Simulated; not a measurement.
P I, configuration [Ne] 3s2 3p2 4p1 (not the ground configuration). Method: scalar-relativistic Kohn-Sham, PBE, spin-polarised, spherical densities, point nucleus; open shells are filled with parallel spins first; computed with a radial shooting solver on a logarithmic mesh with Libxc functionals.

Unscreened Slater integrals over Kohn-Sham orbitals (cm^-1). They are taken over the spin-up orbitals. Empty in this configuration: 4s.

| integral | value |
|---|---|
| F0(4p,4p) | 25223 |
| F2(4p,4p) | 13842 |
| F0(4p,3p) | 32322 |
| F2(4p,3p) | 5324.8 |
| G0(4p,3p) | 1260.3 |
| G2(4p,3p) | 1456.2 |
| F0(4p,3s) | 32636 |
| G1(4p,3s) | 1783.0 |
| F0(4p,2p) | 34123 |
| F2(4p,2p) | 1246.3 |
| G0(4p,2p) | 457.04 |
| G2(4p,2p) | 457.39 |
| F0(4p,4s) | 27833 |
| G1(4p,4s) | 17313 |
| F0(3p,3p) | 93235 |
| F2(3p,3p) | 47291 |
| F0(3p,3s) | 100090 |
| G1(3p,3s) | 66016 |
| F0(3p,2p) | 127060 |
| F2(3p,2p) | 19883 |
| G0(3p,2p) | 7983.8 |
| G2(3p,2p) | 7808.5 |
| F0(3p,4s) | 41010 |
| G1(3p,4s) | 2844.8 |
| F0(3s,3s) | 108710 |
| F0(3s,2p) | 144410 |
| G1(3s,2p) | 10182 |
| F0(3s,4s) | 41553 |
| G0(3s,4s) | 1707.8 |
| F0(2p,2p) | 415960 |
| F2(2p,2p) | 191580 |
| F0(2p,4s) | 44132 |
| G1(2p,4s) | 790.76 |
| F0(4s,4s) | 32067 |

Derived for the open shells (J is the average intra-shell exchange parameter used in DFT+U). 3p: J = F2/5 = 9458 cm^-1; in LS coupling 1D lies 6 F2/25 = 11350 cm^-1 above 3P. 4p: J = F2/5 = 2768 cm^-1.

Cost: the calculation behind this took 0.2 s of wall time on one thread (processor not recorded).
